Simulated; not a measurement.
Reactions of CH6FNSi2, SMILES `N[SiH]1[SiH2]C1F`.

Isolated molecules relaxed with PBE0-D4/def2-TZVP; ΔE leaves out vibrations. CCSD(T)/CBS adds triple-zeta CCSD(T) − MP2 to the extrapolated MP2 energy (def2 sets, frozen cores). This one scheme is used for every species, atoms too. Functionals use def2-TZVPP. Open shells (•) are unrestricted, without spin–orbit coupling. Spin–orbit coupling would lower the free atoms: a little for C, F, Si. Each species was taken in one conformer, which may not be the lowest. Close contacts that the SMILES don't draw, and that count in the energies: H···Si 1.63 Å in `N[Si@@H]1[SiH2][C@H]1F`; H···Si 1.62 Å in `C[Si@H]1[SiH2][C@H]1F`.

| reaction | ωB97M-V (kcal/mol) | PBE0-D4 (kcal/mol) | B2PLYP (kcal/mol) | MP2/CBS(def2) (kcal/mol) |
| --- | --- | --- | --- | --- |
| `N[Si@@H]1[SiH2][C@H]1F` → C• + F• + 6 H• + N• + 2 Si• | 873.3 | 866.4 | 854.6 | 876.9 |
| `N[Si@@H]1[SiH2][C@H]1F` → `CN1[SiH2][SiH]1F` | -62.9 | -63.5 | -67.7 | -71.2 |
| `N[Si@@H]1[SiH2][C@H]1F` + H₂ → `N[SiH]1C[SiH2]1` + H–F | -37.8 | -41.1 | -41.1 | -46.2 |
| `N[Si@@H]1[SiH2][C@H]1F` + `C[SiH](F)CCl` → `C[Si@H]1[SiH2][C@H]1F` + `N[SiH](F)CCl` | -6.1 | -6.1 | -5.9 | -6.2 |
| `N[Si@@H]1[SiH2][C@H]1F` + SiH₄ → `N[Si@@H]1[SiH2][C@H]1[SiH3]` + H–F | -39.1 | -42.5 | -40.4 | -50.8 |
| `N[Si@@H]1[SiH2][C@H]1F` → `FC1([SiH3])N[SiH2]1` | 4.4 | 4.6 | 2.0 | 1.1 |
| `N[Si@@H]1[SiH2][C@H]1F` + CH₄ → `C[Si@H]1[SiH2][C@H]1F` + NH₃ | 9.7 | 8.9 | 10.7 | 9.7 |

Question: Give the CCSD(T)/CBS values in the same order. (Best estimate.)

Answer: The calculation gave: 867.4, -66.9, -42.7, -6.0, -45.0, 3.2, 9.6 kcal/mol.

Largest T1 diagnostic: 0.015, for `C[Si@H]1[SiH2][C@H]1F`.

Wall-clock times of runs on species here (2 to 14 atoms): B97M-V/def2-TZVPP single point (7 runs), 0.15 to 10 s each; PBE0-D4/def2-TZVP vibrational analysis (7 runs), 0.15 s to 2.6 min each; wB97M-V/def2-TZVPP single point (13 runs), 0.15 to 15 s each; CCSD(T)/def2-TZVPP single point (13 runs), 0.1 s to 12 min each. They ran on 2 to 4 threads of various AMD EPYC, Arm Neoverse and Intel Xeon processors (where recorded). Some hosts were shared, and the program was a development build.
